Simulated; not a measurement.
Es90+, 9 electrons, occupied as [He] 2s2 2p5 (the NIST ground configuration).

Method: scalar-relativistic Kohn-Sham, PBE, spin-polarised, spherical densities, finite nucleus; open shells are filled with parallel spins first (spin-orbit coupling, left out, can overturn this in heavy ions); Fermi nuclear charge, rms radius 5.85 fm (estimated from 0.836 A^(1/3) + 0.57 fm); computed with a radial shooting solver on a logarithmic mesh with Libxc functionals.

Energy parts (hartree):
part                       energy
total                 -20360.4915
kinetic                26816.1463
electron-nucleus      -47975.4514
Hartree                  984.6759
exchange-correlation    -185.8623

Orbitals (lengths in bohr, moments of r in powers of bohr; r(90%) holds 90 % of the orbital's charge):
orbital,occ.,eigenvalue (hartree),r(90%)
1s up,1,-5492.453,0.0228
1s down,1,-5491.688,0.0228
2s up,1,-1340.939,0.0788
2s down,1,-1339.641,0.0788
2p up,3,-1153.434,0.0778
2p down,2,-1151.993,0.0779

The highest occupied level is 2p down at -31347 eV. Spin moment in Bohr magnetons: 1. The spin density at the nucleus is -616 e/bohr^3 (1s -1400, 2s 784). For comparison, the ionisation energy in NIST's Atomic Spectra Database is 30100 eV (theoretical). In exact Kohn-Sham theory the highest level is minus the ionisation energy, but local and semilocal functionals leave it too shallow, through self-interaction and a potential that decays too fast; potentials with the right tail come closer. The electron density at the nucleus is 1.209e+07 e/bohr^3 (large components only). The density falls to 0.001 e/bohr^3 at r = 0.23 bohr.

Time and hardware: the run behind this took 0.08 s of wall time on one thread (processor not recorded).
